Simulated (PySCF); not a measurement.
Two-component Hartree-Fock for At⁵⁹⁺ (astatine, charge +59)

Start: [Ar] 3d8; 3d3/2 filled at m_j = -3/2, -1/2, +1/2, +3/2; 3d5/2 filled at m_j = -1/2, +1/2, +3/2, +5/2. Calculated with PySCF 2.14 in an uncontracted even-tempered set (15 s from 18 bohr⁻², ratio 2.8; 13 p from 24 bohr⁻², ratio 2.8; 8 d from 24 bohr⁻², ratio 2.8; 3 f from 83 bohr⁻², ratio 3): generalised Hartree-Fock with the X2C-1e Hamiltonian and a Gaussian nucleus; one run each with spin-orbit coupling (SO) switched off, then screened by Boettger's factors.

| spinor shell | electrons | ε, spin-free (eV) | ε, screened SO (eV) | weight of nominal j (screened SO) | rms radius, screened SO (bohr) |
| --- | --- | --- | --- | --- | --- |
| 1s1/2 | 2 | -100096.5 | -100047.3 | 1.000 | 0.0172 |
| 2s1/2 | 2 | -21328.4 | -21311.8 | 1.000 | 0.0692 |
| 2p1/2 | 2 | -18731.4 | -20640.7 | 1.000 | 0.0583 |
| 2p3/2 | 4 | -18731.4 | -18009.0 | 1.000 | 0.0668 |
| 3s1/2 | 2 | -7793.9 | -7788.9 | 1.000 | 0.173 |
| 3p1/2 | 2 | -7032.4 | -7504.7 | 1.000 | 0.164 |
| 3p3/2 | 4 | -7032.4 | -6849.3 | 1.000 | 0.181 |
| 3d3/2 | 4 | -6350.8 | -6429.7 | 0.998 | 0.155 |
| 3d5/2 | 4 | -6350.8 | -6293.2 | 0.999 | 0.159 |

| quantity | spin-free | screened SO |
| --- | --- | --- |
| E (hartree) | -19737.11077 | -19787.47021 |
| M_J | 4 | 4 |
| ⟨J²⟩ | 20.000 | 20.000 |
| ⟨L²⟩ | 12.000 | 13.347 |
| ⟨S²⟩ | 2.000 | 1.806 |

Each row is a mean over spinors that exchange with the open shell spreads, by up to 44.869 eV (3p3/2).

Breit and QED terms are absent; they matter most for the inner s and p1/2 levels.

Densities and radii are taken from the X2C orbitals without a picture-change correction, which distorts them close to the nucleus.

Without spin-orbit coupling the j labels of p, d and f shells carry no meaning; the spin-free column gives the mean over the occupied spinors of each nl shell.

Run times: of two timed runs behind this, the shorter took 5.5 s of wall time and the longer 12 s, on one thread of Arm Neoverse V1. The hosts were shared with other jobs, which can slow a run. Work shared with other runs, such as the integrals, isn't counted.
